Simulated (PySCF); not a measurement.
Ga(Cl)2(OH)(NH3) (Cl₂GaH₄NO), SMILES N.[OH][Ga]([Cl])[Cl] (of its parts, which are bonded in the computed structure), neutral, multiplicity 1. Atoms are numbered in the order given.

```xyz
9

Ga    -0.1795     0.1671     0.0000
Cl     0.0447    -0.9786     1.8517
Cl     0.0447    -0.9786    -1.8517
O     -1.2653     1.6227     0.0000
H     -2.2109     1.3913     0.0000
N      1.5531     1.3101     0.0000
H      1.2648     2.2996     0.0000
H      2.1206     1.1243    -0.8384
H      2.1206     1.1243     0.8384
```

Geometry optimised at PBE-D3(BJ)/def2-SVP. The structure was generated by enumeration; whether it is a known compound was not checked. One conformer was computed; it need not be the lowest.

All values below come from PySCF with PBE-D3(BJ)/def2-SVP.

Frequencies are harmonic and unscaled.

```csv
mode,ν (cm⁻¹),IR (km/mol),moving atoms (share of kinetic energy)
1,96,0.0,"N 42 %, H 27 %, Cl 24 %"
2,109,9.5,"N 32 %, Cl 31 %, H 19 %, O 11 %"
3,124,1.1,"Cl 63 %, Ga 26 %"
4,147,5.9,"H 63 %, O 15 %, Cl 12 %, Ga 8 %"
5,156,5.7,"H 85 %, O 9 %"
6,174,33.9,"O 37 %, Ga 30 %, Cl 16 %, H 10 %"
7,205,109.1,"H 46 %, O 45 %"
8,365,15.9,"Cl 81 %, Ga 14 %"
9,397,7.1,"N 64 %, Ga 19 %, H 17 %"
10,407,74.4,"Cl 60 %, Ga 38 %"
11,628,3.0,"H 68 %, O 16 %, N 16 %"
12,629,43.9,"H 80 %, N 16 %"
13,665,113.0,"O 65 %, Ga 21 %, H 12 %"
14,809,86.0,H 91 %
15,1137,199.9,"H 82 %, N 18 %"
16,1559,22.0,H 95 %
17,1561,22.8,H 95 %
18,3375,18.3,H 98 %
19,3507,61.7,"H 92 %, N 8 %"
20,3515,55.1,"H 92 %, N 8 %"
21,3758,53.4,H 94 %
```
